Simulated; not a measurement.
PBE against PBE0 for C3H2Si, multiplicity 1. Each level is taken at its own relaxed geometries (where no basis is named, def2-TZVP; correlated levels with the program's default frozen cores; DFT functionals carry a dispersion term only where D3 is named).

The structure compared is the lowest at PBE0 among those that both levels reach and that pass the checks made (modes over 15 cm⁻¹, clear bonding, no singlet with degenerate open orbitals and, where defined, T1 under 0.022 for singlets or 0.03 for open shells and <S²> within 0.1 of the pure value). Its geometry at PBE0:

```xyz
6

C     -1.1101    -0.1872     0.4210
C     -0.1127    -0.6874    -0.3422
Si     1.2423     0.4141    -1.1337
C     -0.1865     0.7465     0.1008
H     -2.0275    -0.3964     0.9457
H      2.1946     0.1103     0.0084
```
Charge 0, spin multiplicity 1.

```tsv
quantity	PBE	PBE0	MP2	PBE − PBE0
C#CC#[SiH] (Cs) above C1=C2[SiH]=C12 (Cs) (kcal/mol)	-1.4	7.2	-	-8.5
shortest C–C bond (Å)	1.366	1.352	1.361	+0.014
longest C–C bond (Å)	1.521	1.503	1.539	+0.019
mean C–H bond (Å)	1.084	1.077	1.077	+0.007
mean C–Si bond (Å)	1.923	1.917	1.934	+0.006
mean Si–H bond (Å)	1.529	1.518	1.510	+0.011
highest mode (cm⁻¹)	3201	3291	3308	-90
harmonic zero-point energy (kcal/mol)	18.78	19.63	19.67	-0.84
```

Rows whose sign PBE reverses: C#CC#[SiH] (Cs) above C1=C2[SiH]=C12 (Cs).

A dash: that level gave no like point that passes the checks.

Energy differences are electronic, without zero-point terms. The ab initio and DFT runs are restricted. MP2 started from a stationary point reached with PBE/def2-TZVP. Only some starts were tried; other isomers or loose complexes may lie lower. Modes are matched by rank, not by symmetry. 

PBE0 is itself an approximate functional, so these are differences between two approximations. Differences are taken before rounding.
Bonds are judged by distance (1.2 times the sum of covalent radii, 1.32 for bridging hydrogen, 1.5 where pieces are held stiffly; atoms across a flat four-ring of two O, N, S or halogen bridges, and doubly bridged s-block atoms, are not joined).
